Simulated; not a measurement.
Reaction (hydrogenolysis of a Ge–F bond): `C[CH2][Ge][F]` + H₂ → `C[CH2][GeH]` + H–F

Calculated with an electronic-structure code (gas phase, PBE0-D4/def2-TZVP geometries, no zero-point term in ΔE). CBS: MP2 limit from def2 TZ/QZ plus the TZ coupled-cluster correction, frozen cores. This one scheme is used for every species. DFT in def2-TZVPP. HSE06 is defined as in plane-wave codes. For Ge outer-core shells are correlated without core-valence functions, which leaves a few kJ/mol of doubt a bond. Scalar relativity is left out up to krypton. Each species was taken in one conformer, which may not be the lowest.

`C[CH2][Ge][F]`:

Z-matrix (Å, degrees):
```
C
C 1 1.521
H 1 1.091 2 111.2
H 1 1.094 2 111.7 3 120.8
H 1 1.093 2 111.4 3 -119.2
Ge 2 1.991 1 117.6 3 53.1
H 2 1.103 1 110.7 3 -64.8
H 2 1.097 1 112.1 3 178.6
F 6 1.768 2 96.7 1 -25.7
```

H₂:

Z-matrix (Å, degrees):
```
H
H 1 0.746
```

`C[CH2][GeH]`:

Z-matrix (Å, degrees):
```
C
C 1 1.522
H 1 1.093 2 111.5
H 1 1.095 2 111.9 3 119.8
H 1 1.092 2 111.1 3 -119.4
Ge 2 1.993 1 118.6 3 63.9
H 2 1.104 1 110.1 3 179.6
H 2 1.094 1 111.7 3 -64.0
H 6 1.602 2 93.5 1 34.2
```

H–F:

Z-matrix (Å, degrees):
```
F
H 1 0.920
```

```
             level  ΔE (eV)
          HSE06-D4     1.03
          BHLYP-D4     1.08
               PBE     1.13
             BHLYP     1.07
           LC-ωPBE     1.08
SCS-MP2/def2-TZVPP     1.07
     HF/def2-QZVPP     0.98
    MP2/def2-QZVPP     1.09
```

What does CCSD(T)/CBS give? (Estimate.)

The calculation gave: +1.04 eV. The listed levels differ from it by -0.01, 0.04, 0.09, 0.03, 0.04, 0.03, -0.06, 0.05 eV.

What do rigid-rotor, harmonic-oscillator terms from PBE0-D4/def2-TZVP frequencies (298.15 K, 1 bar) make of the CCSD(T)/CBS value? (An estimate is asked.)

Computed: ΔZPE = +0.10 eV, ΔH = +1.12 eV, ΔS = 12 J/(mol·K), ΔG = +1.08 eV. Modes under 50 cm⁻¹ make the entropy rough.

Largest T1 diagnostic among the species: 0.013.

From r2SCAN to r2SCAN0 (25 % exact exchange), in def2-TZVPP and without D4, ΔE moves by −0.11 eV. Leaving LDA and LC-ωPBE aside and taking each functional with its dispersion term where it has one, the values, not all of them listed here, spread over 0.24 eV, from PBE-QIDH to BLYP-D4. LDA lies −0.04 eV from PBE without D4.

CCSD(T)/CBS has its own doubt, a few kJ/mol and more with outer-core shells, so smaller differences from it don't rank the levels.

Wall-clock times of runs on species here (2 to 9 atoms): BLYP-D4/def2-TZVPP single point (4 runs), 0.1 to 1.6 s each; PBE0-D4/def2-TZVPP single point (4 runs), 0.05 to 2.3 s each; BHLYP-D4/def2-TZVPP single point (4 runs), 0.1 to 2.5 s each; PBE0-D4/def2-TZVP relaxation (4 runs), 0.15 to 39 s each; CCSD(T)/def2-TZVPP single point (4 runs), 0.1 s to 1.7 min each; PBE0-D4/def2-TZVP vibrational analysis (4 runs), 0.15 s to 1.7 min each. They ran on 2 to 4 threads of AMD EPYC 9R45 or Arm Neoverse V1 (where recorded). Some hosts were shared with other jobs. The program was a development build.
